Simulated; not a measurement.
Born–Oppenheimer molecular dynamics of BH6NO3 (11 atoms, charge 0, multiplicity 1). It starts at the highest image of a converged band, a first-order saddle point between two minima.

All numbers below come from RKS BLYP/6-31G*.

* ensemble: NVE (velocity Verlet)
* time step: 0.5 fs
* steps asked: 200
* starting velocities drawn for: 100 K
* seed: 3884

Frames 0.5 fs apart, positions in Å, forces in eV/Å.

Velocities at 70.0 fs (Å/ps):

```
B -2.84 -0.38 5.93
O 15.70 10.20 -10.49
O -3.82 -3.01 2.14
O -0.68 -2.70 2.36
H 10.67 0.77 -35.14
N -10.32 -3.50 4.57
H 17.95 -18.84 -8.51
H -9.54 -6.30 10.57
H -16.90 5.06 3.98
H 0.41 -1.75 3.53
H -6.34 2.60 -6.58
```

```xyz
11
Properties=species:S:1:pos:R:3:forces:R:3 time_fs=70.0 energy_less_start_eV=-0.569 T=590
B -0.783 -0.280 0.179 1.08 -0.03 1.30
O 1.903 0.846 -1.355 0.01 -1.03 1.07
O -0.748 -1.290 -0.746 -0.14 -1.04 -0.65
O -1.358 0.940 -0.109 -0.37 0.03 -0.87
H 1.635 0.215 -0.604 0.25 1.03 -1.09
N -0.118 -0.429 1.458 -0.48 -0.05 -0.78
H 1.057 1.255 -1.614 -0.26 0.03 0.11
H -0.300 -2.115 -0.427 -0.33 0.63 -0.19
H -1.707 0.896 -1.036 0.03 0.12 0.52
H 0.102 0.371 2.012 0.00 0.87 0.56
H 0.477 -1.202 1.705 0.21 -0.54 0.01
11
Properties=species:S:1:pos:R:3:forces:R:3 time_fs=70.5 energy_less_start_eV=-0.581 T=600
B -0.784 -0.280 0.183 1.03 -0.09 1.17
O 1.911 0.851 -1.360 0.28 -1.03 1.00
O -0.750 -1.291 -0.745 -0.12 -1.01 -0.58
O -1.358 0.939 -0.108 -0.41 0.09 -0.91
H 1.640 0.217 -0.623 0.25 0.84 -0.87
N -0.123 -0.431 1.461 -0.47 0.11 -0.66
H 1.066 1.246 -1.618 -0.53 0.20 -0.04
H -0.306 -2.117 -0.422 -0.34 0.64 -0.20
H -1.715 0.898 -1.033 0.08 0.10 0.58
H 0.102 0.371 2.014 -0.03 0.76 0.48
H 0.474 -1.201 1.702 0.26 -0.61 0.03
11
Properties=species:S:1:pos:R:3:forces:R:3 time_fs=71.0 energy_less_start_eV=-0.596 T=613
B -0.785 -0.280 0.186 0.97 -0.15 1.01
O 1.919 0.856 -1.365 0.52 -0.90 0.82
O -0.752 -1.293 -0.744 -0.13 -0.90 -0.52
O -1.359 0.938 -0.107 -0.42 0.14 -0.89
H 1.646 0.221 -0.644 0.22 0.56 -0.56
N -0.128 -0.433 1.463 -0.39 0.29 -0.47
H 1.073 1.237 -1.623 -0.75 0.35 -0.18
H -0.312 -2.118 -0.418 -0.31 0.58 -0.19
H -1.724 0.901 -1.029 0.10 0.07 0.58
H 0.102 0.373 2.018 -0.09 0.57 0.35
H 0.471 -1.202 1.699 0.28 -0.61 0.04
11
Properties=species:S:1:pos:R:3:forces:R:3 time_fs=71.5 energy_less_start_eV=-0.609 T=624
B -0.786 -0.280 0.190 0.90 -0.20 0.83
O 1.927 0.861 -1.370 0.69 -0.64 0.53
O -0.754 -1.295 -0.743 -0.17 -0.73 -0.48
O -1.359 0.936 -0.106 -0.41 0.19 -0.81
H 1.653 0.226 -0.666 0.16 0.19 -0.17
N -0.134 -0.434 1.465 -0.25 0.45 -0.22
H 1.079 1.229 -1.627 -0.86 0.46 -0.28
H -0.318 -2.117 -0.414 -0.25 0.46 -0.16
H -1.732 0.904 -1.024 0.09 0.04 0.53
H 0.102 0.376 2.022 -0.15 0.32 0.19
H 0.470 -1.204 1.696 0.24 -0.55 0.04
11
Properties=species:S:1:pos:R:3:forces:R:3 time_fs=72.0 energy_less_start_eV=-0.616 T=630
B -0.787 -0.281 0.193 0.82 -0.24 0.64
O 1.935 0.865 -1.375 0.76 -0.27 0.15
O -0.756 -1.297 -0.742 -0.23 -0.50 -0.45
O -1.360 0.935 -0.105 -0.37 0.23 -0.68
H 1.660 0.231 -0.689 0.07 -0.24 0.28
N -0.139 -0.436 1.467 -0.06 0.57 0.06
H 1.083 1.222 -1.633 -0.85 0.51 -0.35
H -0.326 -2.116 -0.410 -0.16 0.29 -0.11
H -1.739 0.907 -1.017 0.07 0.01 0.43
H 0.101 0.380 2.027 -0.22 0.06 0.02
H 0.469 -1.208 1.693 0.17 -0.43 0.02
11
Properties=species:S:1:pos:R:3:forces:R:3 time_fs=72.5 energy_less_start_eV=-0.613 T=628
B -0.787 -0.281 0.197 0.72 -0.27 0.42
O 1.943 0.870 -1.380 0.72 0.17 -0.27
O -0.758 -1.299 -0.741 -0.31 -0.23 -0.43
O -1.361 0.934 -0.105 -0.30 0.27 -0.50
H 1.668 0.236 -0.711 -0.03 -0.68 0.72
N -0.144 -0.438 1.469 0.16 0.65 0.35
H 1.084 1.216 -1.639 -0.72 0.50 -0.37
H -0.333 -2.113 -0.406 -0.06 0.08 -0.04
H -1.747 0.911 -1.009 0.02 -0.02 0.28
H 0.100 0.385 2.032 -0.28 -0.19 -0.15
H 0.468 -1.212 1.690 0.07 -0.27 0.00
11
Properties=species:S:1:pos:R:3:forces:R:3 time_fs=73.0 energy_less_start_eV=-0.603 T=618
B -0.787 -0.281 0.201 0.62 -0.30 0.20
O 1.951 0.874 -1.385 0.57 0.61 -0.67
O -0.760 -1.301 -0.741 -0.40 0.06 -0.42
O -1.361 0.933 -0.104 -0.21 0.29 -0.29
H 1.675 0.239 -0.732 -0.12 -1.07 1.09
N -0.150 -0.439 1.471 0.39 0.66 0.61
H 1.084 1.212 -1.646 -0.48 0.45 -0.35
H -0.341 -2.111 -0.403 0.05 -0.15 0.03
H -1.754 0.914 -1.001 -0.04 -0.05 0.10
H 0.099 0.388 2.037 -0.33 -0.41 -0.28
H 0.468 -1.218 1.687 -0.04 -0.09 -0.03
11
Properties=species:S:1:pos:R:3:forces:R:3 time_fs=73.5 energy_less_start_eV=-0.588 T=607
B -0.787 -0.282 0.205 0.51 -0.31 -0.03
O 1.960 0.879 -1.389 0.32 0.95 -0.95
O -0.762 -1.303 -0.740 -0.48 0.33 -0.40
O -1.362 0.931 -0.104 -0.12 0.31 -0.06
H 1.682 0.240 -0.749 -0.18 -1.33 1.31
N -0.155 -0.440 1.473 0.60 0.62 0.83
H 1.082 1.208 -1.654 -0.18 0.37 -0.29
H -0.349 -2.109 -0.400 0.15 -0.37 0.11
H -1.762 0.917 -0.992 -0.11 -0.08 -0.09
H 0.096 0.391 2.041 -0.36 -0.57 -0.38
H 0.467 -1.223 1.684 -0.16 0.08 -0.05
11
Properties=species:S:1:pos:R:3:forces:R:3 time_fs=74.0 energy_less_start_eV=-0.578 T=598
B -0.788 -0.282 0.209 0.39 -0.32 -0.26
O 1.968 0.884 -1.395 -0.02 1.11 -1.06
O -0.764 -1.305 -0.740 -0.53 0.56 -0.37
O -1.363 0.930 -0.103 -0.02 0.32 0.15
H 1.688 0.237 -0.764 -0.17 -1.40 1.35
N -0.160 -0.442 1.475 0.78 0.53 1.00
H 1.081 1.206 -1.662 0.14 0.28 -0.22
H -0.356 -2.107 -0.396 0.24 -0.54 0.16
H -1.770 0.919 -0.984 -0.17 -0.11 -0.26
H 0.093 0.393 2.044 -0.38 -0.67 -0.43
H 0.466 -1.228 1.681 -0.26 0.25 -0.06
11
Properties=species:S:1:pos:R:3:forces:R:3 time_fs=74.5 energy_less_start_eV=-0.574 T=594
B -0.788 -0.283 0.213 0.27 -0.33 -0.48
O 1.976 0.889 -1.400 -0.39 1.07 -0.99
O -0.767 -1.307 -0.739 -0.55 0.72 -0.32
O -1.363 0.929 -0.103 0.07 0.33 0.33
H 1.695 0.232 -0.775 -0.09 -1.27 1.18
N -0.165 -0.443 1.478 0.92 0.41 1.11
H 1.079 1.204 -1.671 0.44 0.18 -0.13
H -0.363 -2.107 -0.392 0.28 -0.66 0.19
H -1.778 0.922 -0.976 -0.23 -0.13 -0.40
H 0.089 0.392 2.046 -0.37 -0.70 -0.43
H 0.465 -1.233 1.677 -0.34 0.38 -0.06
11
Properties=species:S:1:pos:R:3:forces:R:3 time_fs=75.0 energy_less_start_eV=-0.577 T=596
B -0.787 -0.284 0.217 0.15 -0.32 -0.69
O 1.985 0.894 -1.405 -0.78 0.84 -0.76
O -0.769 -1.309 -0.739 -0.53 0.79 -0.24
O -1.364 0.928 -0.102 0.14 0.33 0.46
H 1.701 0.223 -0.784 0.04 -0.96 0.87
N -0.170 -0.444 1.480 1.00 0.26 1.15
H 1.079 1.202 -1.681 0.69 0.10 -0.05
H -0.369 -2.109 -0.387 0.28 -0.68 0.19
H -1.787 0.924 -0.969 -0.26 -0.16 -0.49
H 0.084 0.391 2.047 -0.34 -0.67 -0.39
H 0.462 -1.237 1.674 -0.39 0.47 -0.05
11
Properties=species:S:1:pos:R:3:forces:R:3 time_fs=75.5 energy_less_start_eV=-0.582 T=601
B -0.787 -0.284 0.221 0.04 -0.32 -0.89
O 1.993 0.899 -1.411 -1.12 0.49 -0.44
O -0.771 -1.311 -0.738 -0.47 0.77 -0.13
O -1.365 0.927 -0.101 0.17 0.34 0.52
H 1.707 0.211 -0.790 0.19 -0.55 0.47
N -0.175 -0.445 1.483 1.02 0.09 1.12
H 1.080 1.201 -1.690 0.88 0.04 0.02
H -0.374 -2.112 -0.382 0.25 -0.62 0.15
H -1.797 0.926 -0.964 -0.26 -0.18 -0.51
H 0.078 0.387 2.047 -0.30 -0.56 -0.30
H 0.459 -1.240 1.670 -0.40 0.51 -0.02
```

Of the whole run (100 fs, mean temperature of the second half 606 K): The conserved energy stayed within 0.16 meV per atom of its start (net change 0.0055 meV per atom), so the integration is sound. The system heated up, since it started high on the potential surface and ran downhill. A run of 0.1 ps of so small a system gives no equilibrium averages. The orbitals stay closed-shell, which can raise the energy where a bond breaks towards radicals; this wasn't checked here.

The run took 4.3 min on 2 threads of Intel(R) Xeon(R) Platinum 8488C (Sapphire Rapids), with other jobs on the host, peak memory 0.15 GiB.
